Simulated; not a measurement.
The neon ion Ne3+, 7 electrons, occupied as [He] 2s2 2p3.

Calculated with a radial shooting solver on a logarithmic mesh with Libxc functionals: non-relativistic Kohn-Sham, PBE, spin-polarised, spherical densities, point nucleus; open shells are filled with parallel spins first.

Energy parts (hartree):
| part | energy |
|---|---|
| total | -124.21057 |
| kinetic | 124.03070 |
| electron-nucleus | -281.13297 |
| Hartree | 43.47712 |
| exchange-correlation | -10.58542 |

Orbitals (lengths in bohr, moments of r in powers of bohr):
orbital  occ.  eigenvalue (hartree)  <1/r>
1s up       1             -33.58482  9.598
1s down     1             -33.45418  9.623
2s up       1              -3.90045  1.848
2s down     1              -3.59224  1.796
2p up       3              -3.07752  1.750
2p down     0              -2.75350  1.698

The highest occupied level is 2p up at -83.744 eV. Virial ratio -V/T = 2.00145. The electron density at the nucleus is 630.9 e/bohr^3.

The run behind this took 0.05 s (wall time) on one thread (processor not recorded).
